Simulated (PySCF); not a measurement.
A series of related molecules.

All values: PBE0/pcSseg-1 (PySCF) at GFN2-xTB geometries, gas phase, one conformer each.

Question: Rank by the lowest Hirshfeld charge on any atom, highest value first.
A. `CC[Si@@H](F)[C@@H]([SiH3])CNC`
B. `CNC[C@@H]([SiH3])[Si@@H](F)CC#N`
C. `CNC[C@@H]([SiH3])[Si@H](N)F`
D. `CNC[C@@H]([SiH3])[Si@@H](N[SiH3])F`
E. `CNC[C@@H]([SiH3])[SiH](F)F`

Answer: A (-0.205 e), E (-0.220 e), B (-0.241 e), C (-0.313 e), D (-0.342 e).

Question: Rank by dipole moment, lowest first.
A. `[CH3:1][CH2:2][Si@@H:3]([F:4])[C@@H:5]([SiH3:6])[CH2:7][NH:8][CH3:9]` with C1–C2–Si3–F4 55°, C2–Si3–C5–Si6 -165°, Si3–C5–C7–N8 -39°, C5–C7–N8–C9 174°
B. `[CH3:1][NH:2][CH2:3][C@@H:4]([SiH3:5])[SiH2:6][F:7]` with C1–N2–C3–C4 -167°, N2–C3–C4–Si5 36°, C3–C4–Si6–F7 52°
C. `[CH3:1][NH:2][CH2:3][C@@H:4]([SiH3:5])[Si@@H:6]([F:7])[CH2:8][C:9]#[N:10]` with C1–N2–C3–C4 -164°, N2–C3–C4–Si5 35°, C3–C4–Si6–F7 -60°, C4–Si6–C8–C9 36°
D. `[CH3:1][NH:2][CH2:3][C@@H:4]([SiH3:5])[Si@H:6]([F:7])[CH:8]([F:9])[F:10]` with C1–N2–C3–C4 151°, N2–C3–C4–Si5 -147°, C3–C4–Si6–F7 -165°, C4–Si6–C8–F9 -5°
E. `[CH3:1][NH:2][CH2:3][C@@H:4]([SiH3:5])[Si@H:6]([F:7])[CH2:8][F:9]` with C1–N2–C3–C4 -155°, N2–C3–C4–Si5 -95°, C3–C4–Si6–F7 170°, C4–Si6–C8–F9 -11°
F. `[CH2:1]=[N:2][Si@@H:3]([F:4])[C@@H:5]([SiH3:6])[CH2:7][NH:8][CH3:9]` with C1–N2–Si3–F4 136°, N2–Si3–C5–Si6 -162°, Si3–C5–C7–N8 -159°, C5–C7–N8–C9 -86°

Answer: C (1.67 D), B (2.22 D), A (2.62 D), E (3.63 D), D (3.80 D), F (4.02 D).

Question: Rank by the lowest IAO charge on any atom, lowest value first.
A. `CC[Si@@H](F)[C@@H]([SiH3])CNC`
B. `F[Si@@H](CC#N)[C@@H](CNC)[SiH3]`
C. `F[Si@H]([C@@H](CNC)[SiH3])N`
D. `CNC[C@@H]([SiH3])[Si@H](C)F`
E. `CNC[C@@H]([SiH3])[Si@H](F)N[SiH3]`

Answer: E (-0.958 e), C (-0.857 e), D (-0.741 e), B (-0.691 e), A (-0.676 e).

All values together:

```
                           SMILES                       change      formula  μ (D)  HOMO (eV)  LUMO (eV)  lowest IAO charge (e)  highest IAO charge (e)  lowest Hirshfeld charge (e)  highest Hirshfeld charge (e)
         CNC[C@@H]([SiH3])[SiH2]F                       parent   C3H12FNSi2   2.22      -6.99       0.34             -0.687 (C)             +1.085 (Si)                   -0.217 (F)                   +0.419 (Si)
  CNC[C@@H]([SiH3])[Si@@H](F)CC#N    H on Si replaced by CH2CN  C5H13FN2Si2   1.67      -7.14       0.18             -0.691 (C)             +1.234 (Si)                   -0.241 (N)                   +0.460 (Si)
  CNC[C@@H]([SiH3])[Si@H](F)C(F)F     H on Si replaced by CHF2  C4H12F3NSi2   3.80      -7.84       0.56             -0.684 (C)             +1.145 (Si)                   -0.236 (F)                   +0.361 (Si)
      CNC[C@@H]([SiH3])[Si@H](C)F      H on Si replaced by CH3   C4H14FNSi2   3.60      -6.96       0.90             -0.741 (C)             +1.210 (Si)                   -0.218 (C)                   +0.440 (Si)
   C=N[Si@@H](F)[C@@H]([SiH3])CNC    H on Si replaced by N=CH2  C4H13FN2Si2   4.02      -6.87      -1.07             -0.693 (C)             +1.292 (Si)                   -0.226 (N)                   +0.447 (Si)
      CNC[C@@H]([SiH3])[Si@H](N)F      H on Si replaced by NH2  C3H13FN2Si2   3.71      -6.83       0.77             -0.857 (N)             +1.315 (Si)                   -0.313 (N)                   +0.451 (Si)
       CNC[C@@H]([SiH3])[SiH](F)F        H on Si replaced by F  C3H11F2NSi2   4.38      -7.44       0.60             -0.703 (C)             +1.429 (Si)                   -0.220 (F)                   +0.456 (Si)
     CNC[C@@H]([SiH3])[Si@H](F)CF     H on Si replaced by CH2F  C4H13F2NSi2   3.63      -7.61       0.50             -0.679 (C)             +1.158 (Si)                   -0.239 (F)                   +0.378 (Si)
    CC[Si@@H](F)[C@@H]([SiH3])CNC     H on Si replaced by C2H5   C5H16FNSi2   2.62      -6.80       0.63             -0.676 (C)             +1.182 (Si)                   -0.205 (F)                   +0.413 (Si)
CNC[C@@H]([SiH3])[Si@H](F)N[SiH3]   H on Si replaced by NHSiH3  C3H15FN2Si3   3.83      -7.09       0.53             -0.958 (N)             +1.295 (Si)                   -0.342 (N)                   +0.441 (Si)
    C#C[Si@@H](F)[C@H]([SiH3])CNC  H on Si replaced by ethynyl   C5H12FNSi2   3.88      -6.94      -0.51             -0.680 (C)             +1.226 (Si)                   -0.203 (F)                   +0.451 (Si)
```

Conformers: `[CH3:1][NH:2][CH2:3][C@@H:4]([SiH3:5])[SiH2:6][F:7]` with C1–N2–C3–C4 -167°, N2–C3–C4–Si5 36°, C3–C4–Si6–F7 52°; `[CH3:1][NH:2][CH2:3][C@@H:4]([SiH3:5])[Si@@H:6]([F:7])[CH2:8][C:9]#[N:10]` with C1–N2–C3–C4 -164°, N2–C3–C4–Si5 35°, C3–C4–Si6–F7 -60°, C4–Si6–C8–C9 36°; `[CH3:1][NH:2][CH2:3][C@@H:4]([SiH3:5])[Si@H:6]([F:7])[CH:8]([F:9])[F:10]` with C1–N2–C3–C4 151°, N2–C3–C4–Si5 -147°, C3–C4–Si6–F7 -165°, C4–Si6–C8–F9 -5°; `[CH3:1][NH:2][CH2:3][C@@H:4]([SiH3:5])[Si@H:6]([CH3:7])[F:8]` with C1–N2–C3–C4 85°, N2–C3–C4–Si5 35°, C3–C4–Si6–C7 53°; `[CH2:1]=[N:2][Si@@H:3]([F:4])[C@@H:5]([SiH3:6])[CH2:7][NH:8][CH3:9]` with C1–N2–Si3–F4 136°, N2–Si3–C5–Si6 -162°, Si3–C5–C7–N8 -159°, C5–C7–N8–C9 -86°; `[CH3:1][NH:2][CH2:3][C@@H:4]([SiH3:5])[Si@H:6]([NH2:7])[F:8]` with C1–N2–C3–C4 -172°, N2–C3–C4–Si5 41°, C3–C4–Si6–N7 -71°, C4–Si6–N7–H 55° and -162°; `[CH3:1][NH:2][CH2:3][C@@H:4]([SiH3:5])[SiH:6]([F:7])[F:8]` with C1–N2–C3–C4 163°, N2–C3–C4–Si5 -156°, C3–C4–Si6–F7 87°; `[CH3:1][NH:2][CH2:3][C@@H:4]([SiH3:5])[Si@H:6]([F:7])[CH2:8][F:9]` with C1–N2–C3–C4 -155°, N2–C3–C4–Si5 -95°, C3–C4–Si6–F7 170°, C4–Si6–C8–F9 -11°; `[CH3:1][CH2:2][Si@@H:3]([F:4])[C@@H:5]([SiH3:6])[CH2:7][NH:8][CH3:9]` with C1–C2–Si3–F4 55°, C2–Si3–C5–Si6 -165°, Si3–C5–C7–N8 -39°, C5–C7–N8–C9 174°; `[CH3:1][NH:2][CH2:3][C@@H:4]([SiH3:5])[Si@H:6]([F:7])[NH:8][SiH3:9]` with C1–N2–C3–C4 178°, N2–C3–C4–Si5 171°, C3–C4–Si6–F7 171°, C4–Si6–N8–Si9 169°; `[CH:1]#[C:2][Si@@H:3]([F:4])[C@H:5]([SiH3:6])[CH2:7][NH:8][CH3:9]` with C2–Si3–C5–Si6 177°, Si3–C5–C7–N8 168°, C5–C7–N8–C9 -171°.

Give the shifts from the parent, `CNC[C@@H]([SiH3])[SiH2]F`.

```
                           SMILES  change in μ (D)  change in HOMO (eV)  change in LUMO (eV)
  CNC[C@@H]([SiH3])[Si@@H](F)CC#N            -0.55                -0.15                -0.16
  CNC[C@@H]([SiH3])[Si@H](F)C(F)F            +1.58                -0.85                +0.22
      CNC[C@@H]([SiH3])[Si@H](C)F            +1.38                +0.03                +0.56
   C=N[Si@@H](F)[C@@H]([SiH3])CNC            +1.80                +0.12                -1.41
      CNC[C@@H]([SiH3])[Si@H](N)F            +1.49                +0.16                +0.43
       CNC[C@@H]([SiH3])[SiH](F)F            +2.16                -0.45                +0.26
     CNC[C@@H]([SiH3])[Si@H](F)CF            +1.41                -0.62                +0.16
    CC[Si@@H](F)[C@@H]([SiH3])CNC            +0.40                +0.19                +0.29
CNC[C@@H]([SiH3])[Si@H](F)N[SiH3]            +1.61                -0.10                +0.19
    C#C[Si@@H](F)[C@H]([SiH3])CNC            +1.66                +0.05                -0.85
```

Time and hardware: 11 timed runs behind this (PBE0/pcSseg-1 NMR shielding; inputs of 19 to 25 atoms) took 69 s to 2.5 min of wall time each (median 95 s), on one thread of Arm Neoverse N1. The hosts were shared, so the times are rough.
